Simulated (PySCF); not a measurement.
Compound: ethyldichloroborane, C2H5BCl2.
Numbering: `[CH3:1][CH2:2][B:3]([Cl:4])[Cl:5]` (hydrogens: H6, H7, H8 on C1; H9, H10 on C2)

Structure used (PBE0-D3(BJ)/def2-SVP), in Å, numbered top down from 1:
```xyz
10
C2H5BCl2 angstrom
C     -1.161    0.214   -0.350
C     -0.008   -0.522    0.316
B      1.407    0.136    0.247
Cl     1.705    1.622   -0.634
Cl     2.771   -0.620    1.054
H     -1.326    1.201    0.109
H     -0.963    0.387   -1.419
H     -2.101   -0.352   -0.270
H     -0.218   -0.717    1.384
H      0.115   -1.537   -0.109
```

Method: PBE0-D3(BJ)/def2-SVP geometry optimisation, gas phase in PySCF 2.14.0.

Masses are those of the commonest isotopes; rigid-rotor values at the optimised geometry. The values belong to one conformer with, in the numbering `[CH3:1][CH2:2][B:3]([Cl:4])[Cl:5]`, C1–C2–B3–Cl4 -3°.

(1) What are A, B and C (GHz)?

(2) What kind of rotor is it?

(3) What does the inertial defect say?

(4) Predict some low-J microwave lines.

Answers

(1) Ia = 137.48, Ib = 229.67, Ic = 360.90 u·Å²; 505379 MHz·u·Å²/I gives 3676, 2200 and 1400 MHz, that is A = 3.6761, B = 2.2005, C = 1.4003 GHz.

(2) An asymmetric top: κ = (2 × 2200 − 3676 − 1400)/(3676 − 1400) = -0.30.

(3) Not planar: Δ = Ic − Ia − Ib = -6.25 u·Å². For a rigid frame Δ = −2 Σ m c², so Σ m c² = 3.12 u·Å² lies off the ab plane: 3.10 from hydrogen and 0.02 from heavier atoms. The atom farthest from that plane is 0.96 Å away.

(4) The dipole components are |μa| = 0.93 D, |μb| = 1.03 D, |μc| = 0.03 D. Intensities carry the squares of the components, which stand as 0.80 : 1.00 : 0.00 (a : b : c). Some lines, for components of 0.1 D or more:

| type | branch | J(Ka,Kc) | MHz | lower level (cm⁻¹) |
| --- | --- | --- | --- | --- |
| a | Q | 2(1,1) ← 2(1,2) | 2400 | 0.383 |
| b | Q | 2(1,1) ← 2(0,2) | 3324 | 0.352 |
| b | Q | 3(1,2) ← 3(0,3) | 5203 | 0.683 |
| b | R | 2(1,2) ← 1(0,1) | 7877 | 0.120 |
| b | Q | 3(3,0) ← 3(2,1) | 8452 | 1.008 |
| b | Q | 3(3,1) ← 3(2,2) | 9515 | 0.971 |
| b | R | 4(1,3) ← 3(2,2) | 11926 | 0.971 |
| b | R | 4(0,4) ← 3(1,3) | 12238 | 0.699 |
| b | R | 4(3,2) ← 3(2,1) | 23184 | 1.008 |
| b | R | 4(2,2) ← 3(1,3) | 25188 | 0.699 |
| b | R | 4(4,0) ← 3(3,1) | 27602 | 1.288 |

Whether it is a minimum is left open (no frequencies). These are rigid-rotor constants of the computed structure; measured ground-state constants (B0) also hold zero-point vibration. A rigid rotor knows nothing of internal rotation, which can split or shift real lines. Quadrupole hyperfine structure (11B, 35Cl) is left out.

On one thread, Arm Neoverse V1 (aarch64), shared host with 32 logical CPUs at a one-minute load of 14, this took 31 s of wall time and 0.41 GiB of memory at its peak. This is the geometry optimisation.
